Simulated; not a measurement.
F, configuration [He] 2s2 2p5 (the NIST ground configuration). Calculated with a radial shooting solver on a logarithmic mesh with Libxc functionals: scalar-relativistic Kohn-Sham, LDA (Slater exchange, Perdew-Wang correlation), spin-polarised, spherical densities, finite nucleus; open shells are filled with parallel spins first; Fermi nuclear charge, rms radius 2.8976 fm.

Normalised radial functions P(r) = r R(r), r in bohr:

r         1s up   2p up
0.01728  0.7637  0.0060
0.02305  0.9667  0.0104
0.0305   1.1960  0.0176
0.04036  1.4485  0.0295
0.05339  1.7060  0.0488
0.07122  1.9427  0.0804
0.09423  2.0992  0.1278
0.1247   2.1300  0.1977
0.1663   1.9846  0.2984
0.22     1.6620  0.4260
0.2911   1.2108  0.5763
0.3883   0.7236  0.7340
0.5137   0.3454  0.8570
0.6797   0.1213  0.9113
0.8994   0.0286  0.8720
1.2      0.0038  0.7392
1.587    0.0003  0.5544
2.1      0.0000  0.3602
2.801    0.0000  0.1924
3.706    0.0000  0.0832
4.904    0.0000  0.0269
6.54     0.0000  0.0057
8.653    0.0000  0.0008
11.45    0.0000  0.0001
15.15    0.0000  0.0000
20.21    0.0000  0.0000
26.73    0.0000  0.0000
35.37    0.0000  0.0000

1s up: eigenvalue -659.26 eV, 0 radial nodes, <r> = 0.177 bohr, 90 % of the charge inside 0.318 bohr. 2p up: eigenvalue -12.016 eV, 0 radial nodes, <r> = 1.09 bohr, 90 % of the charge inside 1.92 bohr.

Time and hardware: the run behind this took 0.08 s of wall time on one thread (processor not recorded).
